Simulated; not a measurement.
Results of a calculation; reference values are marked as such.
Species: Lv. Configuration: [Rn] 5f14 6d10 7s1.75 7p4 7d0.25 (fractional occupations, a model configuration). Code: a radial shooting solver on a logarithmic mesh with Libxc functionals. Model: Dirac Kohn-Sham, revPBE, spin-unpolarised, spherical densities, point nucleus; open shells are shared between the two j in proportion to 2j + 1.

Normalised radial functions P(r) = r R(r) (large component), r in bohr:

r           6d5/2    7d5/2
0.002362   0.0002   0.0000
0.00344    0.0006   0.0000
0.005011   0.0018   0.0001
0.007298   0.0048   0.0001
0.01063    0.0126   0.0004
0.01548    0.0308   0.0009
0.02255    0.0695   0.0021
0.03284    0.1380   0.0041
0.04782    0.2239   0.0067
0.06965    0.2550   0.0076
0.1014     0.1050   0.0031
0.1478    -0.2161  -0.0065
0.2152    -0.3252  -0.0097
0.3134     0.1148   0.0036
0.4565     0.5054   0.0150
0.6648     0.0243  -0.0003
0.9683    -0.7784  -0.0234
1.41      -0.9326  -0.0201
2.054     -0.5375   0.0101
2.992     -0.1724   0.0491
4.357     -0.0286   0.0862
6.346     -0.0020   0.1226
9.242     0.0000   0.1586
13.46     0.0000   0.2140
19.61     0.0000   0.2485
28.55     0.0000   0.1287
41.59      0.0000   0.0295
60.57      0.0000   0.0020

6d5/2: eigenvalue -25.253 eV, 3 radial nodes at r = 0.116, 0.291, 0.672 bohr, <r> = 1.45 bohr, 90 % of the charge inside 2.13 bohr. 7d5/2: eigenvalue -0.287 eV, 4 radial nodes at r = 0.116, 0.291, 0.662, 1.85 bohr, <r> = 18.5 bohr, 90 % of the charge inside 27.4 bohr.

Run time: the run behind this took 0.86 s (wall time) on one thread (processor not recorded).
